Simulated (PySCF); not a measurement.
Calculation: PySCF with PBE-D3(BJ)/def2-TZVP // r2SCAN-D4/def2-TZVP. Gas-phase values, no solvent. One relaxed conformer stands for a flexible species; it need not be the lowest. Delta-SCF ions had no search for a lower state. Excitations are Tamm–Dancoff values on a coarser integration grid. The basis has no diffuse functions, so Rydberg states are missing or too high.

Reference species (SMILES): `[H]/N=C/N=C` (C–N–C–N torsion 52°) (neutral, multiplicity 1).

```
Property                                  Value
--------------------------------------  -------
S1–T1 gap (TDA)                         0.63 eV
vertical ionisation energy (Delta-SCF)  9.78 eV
S1 excitation (TDA)                     4.25 eV
```

Changed species: `CN=C=N`.

### Question
What does the change do to the S1–T1 gap (TDA), vertical ionisation energy (Delta-SCF) and S1 excitation (TDA)?

### Answer
the S1–T1 gap (TDA) rises by 0.15 eV, to 0.78 eV; the vertical ionisation energy (Delta-SCF) rises by 0.07 eV, to 9.85 eV; the S1 excitation (TDA) rises by 1.91 eV, to 6.16 eV.
